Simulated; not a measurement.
Task: Spin polarisation of the 5f1 shell in the thorium ion Th3+. Start: [Rn] 5f(up 0.5, down 0.5); electrons of 5f are moved from spin down to spin up, other shells keep equal spins. All-electron calculation, non-relativistic Kohn-Sham, TPSS, spin-polarised, spherical densities, point nucleus; meta-GGA in the generalised Kohn-Sham scheme. Program: a radial shooting solver on a logarithmic mesh with Libxc functionals. Estimate the energy gained and the exchange splitting at a moment of 1 Bohr magnetons.

Result: At moment 1 the spin-polarisation energy is -0.164 eV and the 5f exchange splitting 0.656 eV, that is 0.656 eV per Bohr magneton; E = -I m^2/4 would give I = 0.656 eV.

Time and hardware: of two timed runs behind this, the shorter took 0.31 s of wall time and the longer 0.32 s, on one thread (processor not recorded).
